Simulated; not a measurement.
Reactions of `F[SiH2]N[SiH2]Cl`.

Gas-phase electronic energies from the program, PBE0-D4/def2-TZVP geometries. CCSD(T)/CBS is the MP2 limit (def2-TZVPP, def2-QZVPP) plus CCSD(T) − MP2 in def2-TZVPP, frozen cores. def2 core potentials past Kr. For Sn outer-core shells are correlated without core-valence functions, which leaves a few kJ/mol of doubt a bond. Each species was taken in one conformer, which may not be the lowest.

Problem. Order these by ΔE at CCSD(T)/CBS, lowest first. (Best estimate.)
A. `F[SiH2]N[SiH2]Cl` + `C=C[Si@H](O)[Si@@H](O)Cl` → `C=C[SiH](F)N[SiH2]Cl` + `O[SiH2][SiH](O)Cl`
B. `F[SiH2]N[SiH2]Cl` + `N[CH]([AlH2])[SiH3]` → `NC([SiH3])[SiH2]Cl` + `F[SiH2][NH][AlH2]`
C. `F[SiH2]N[SiH2]Cl` + `FC(F)(F)[SiH3]` → `[SiH3][SiH2]N[SiH2]Cl` + tetrafluoromethane
D. `F[SiH2]N[SiH2]Cl` + `C[SiH2]C(F)Cl` → `[SiH3]N[SiH2]Cl` + `C[Si@H](F)[C@@H](F)Cl`
E. `F[SiH2]N[SiH2]Cl` → `N[Si](F)([SiH3])Cl`
F. `F[SiH2]N[SiH2]Cl` + `[CH3][SnH]([NH2])[OH]` → `[NH2][SnH]([OH])[SiH2]F` + `CN[SiH2]Cl`
G. `F[SiH2]N[SiH2]Cl` + `OC1CCCCC1` → `O[SiH2]N[SiH2]Cl` + `FC1CCCCC1`

Solution. B (-0.47 eV), A (-0.05 eV), D (+0.15 eV), G (+0.38 eV), E (+0.66 eV), F (+1.44 eV), C (+1.63 eV).

Largest T1 diagnostic: 0.013, for `[NH2][SnH]([OH])[SiH2]F`.

Wall times of runs on species here: PBE0-D4/def2-TZVP vibrational analysis (8 runs), 22 s to 6.3 min each. They ran on 2 to 4 threads of Arm Neoverse V2 (where recorded). Some shared hosts; development build.
